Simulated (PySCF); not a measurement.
Unrelated species, one level of theory. Computed with TDDFT B3LYP/def2-SVPD, vertical, gas phase, core orbitals frozen in the response (PySCF). Geometries: GFN2-xTB; one conformer of each isolated species. Triplets are in the Tamm–Dancoff approximation. 'Strongest' means the level of largest summed f among the lowest 8 singlets; it needn't be the same kind of state in each.

Question: Rank by computed lowest singlet excitation energy, lowest first.
A. `C[C@H]1C[C@@H](N[SiH3])C1`
B. `[H]/N=C(\C(C)=O)[C@H]1C[SiH2]1`
C. `CN[Si@H]1C[C@@H](C)C1`
D. `[SiH2](N(C)C)CC=C`
E. `C=CC[Si@H](O)CC#N`
F. `[SiH2]1OC[C@@H](C#N)CC1`
G. `C=C[Si@H](CC)NC`
H. `N#CC[C@@H]1CCO[SiH2]1`

Answer: B (3.28 eV), G (4.99 eV), D (5.32 eV), A (5.48 eV), C (5.64 eV), E (5.85 eV), H (6.64 eV), F (6.78 eV).

| SMILES | S1 (eV) | gap (eV) | strongest (eV) | first f ≥ 0.01 (nm) | α (au) | f (S1) | S1 mainly |
| --- | --- | --- | --- | --- | --- | --- | --- |
| [H]/N=C(\C(C)=O)[C@H]1C[SiH2]1 | 3.28 | 4.28 | 5.92 | 343 | 99.1 | 0.006 | H-1→L (64%) |
| C=C[Si@H](CC)NC | 4.99 | 5.87 | 6.73 | 195 | 96.2 | 0.003 | H→L (99%) |
| C=CC[SiH2]N(C)C | 5.32 | 6.10 | 6.51 | 225 | 98.7 | 0.001 | H→L (76%) |
| C[C@H]1C[C@@H](N[SiH3])C1 | 5.48 | 6.51 | 6.90 | 194 | 93.7 | 0.010 | H→L (98%) |
| CN[Si@H]1C[C@@H](C)C1 | 5.64 | 6.64 | 7.18 | 220 | 93.8 | 0.016 | H→L (96%) |
| C=CC[Si@H](O)CC#N | 5.85 | 6.56 | 6.82 | 212 | 90.7 | 0.025 | H→L (89%) |
| N#CC[C@@H]1CCO[SiH2]1 | 6.64 | 7.69 | 7.19 | 178 | 86.7 | 0.002 | H→L (91%) |
| N#C[C@H]1CC[SiH2]OC1 | 6.78 | 7.82 | 7.72 | 161 | 87.2 | 0.001 | H→L (95%) |

H and L stand for HOMO and LUMO.

Mean S1 by what the SMILES shows (count): single bonds only 5.56 eV (2); a double or triple bond but no aromatic ring 5.48 eV (6).

- `[H]/N=C(\C(C)=O)[C@H]1C[SiH2]1`: Löwdin shares by element: HOMO carbon 38% or more, silicon 24%, nitrogen 16% (atoms not listed hold the other 22%); LUMO carbon 40% or more, oxygen 24%, nitrogen 18% (atoms not listed hold the other 18%).
- `C=C[Si@H](CC)NC`: Löwdin shares by element: HOMO nitrogen 58%, carbon 11% or more, silicon 9%, hydrogen 6% or more (atoms not listed hold the other 16%); LUMO carbon 65% or more, silicon 7%, hydrogen 5% or more (atoms not listed hold the other 22%).
- `C=CC[SiH2]N(C)C`: Löwdin shares by element: HOMO nitrogen 54%, carbon 16% or more, silicon 8% (atoms not listed hold the other 22%); LUMO carbon 65% or more, silicon 8% (atoms not listed hold the other 26%).
- `C[C@H]1C[C@@H](N[SiH3])C1`: Löwdin shares by element: HOMO nitrogen 52%, carbon 19% or more, silicon 9% (atoms not listed hold the other 20%); LUMO silicon 30%, hydrogen 24% or more (atoms not listed hold the other 46%).
- `CN[Si@H]1C[C@@H](C)C1`: Löwdin shares by element: HOMO nitrogen 45%, carbon 23% or more, silicon 10% (atoms not listed hold the other 22%); LUMO carbon 23% or more, silicon 18%, hydrogen 11% or more, nitrogen 8% (atoms not listed hold the other 41%).
- `C=CC[Si@H](O)CC#N`: Löwdin shares by element: HOMO carbon 74% or more, silicon 7% (atoms not listed hold the other 18%); LUMO oxygen 20%, silicon 17%, hydrogen 11% or more, carbon 11% or more (atoms not listed hold the other 41%).
- `N#CC[C@@H]1CCO[SiH2]1`: Löwdin shares by element: HOMO oxygen 48%, carbon 12% or more, silicon 10%, hydrogen 8% or more (atoms not listed hold the other 22%); LUMO silicon 34%, hydrogen 22% or more, oxygen 9% (atoms not listed hold the other 36%).
- `N#C[C@H]1CC[SiH2]OC1`: Löwdin shares by element: HOMO oxygen 32%, carbon 24% or more, silicon 12% (atoms not listed hold the other 32%); LUMO silicon 27%, hydrogen 16% or more, oxygen 8% (atoms not listed hold the other 49%).

Timing: 8 timed runs behind this (TDDFT B3LYP/def2-SVPD; inputs of 17 to 20 atoms) took 45 s to 2.1 min of wall time each (median 83 s), on one thread of various AMD EPYC, Arm Neoverse and Intel Xeon processors. The hosts were shared, so the times are rough.
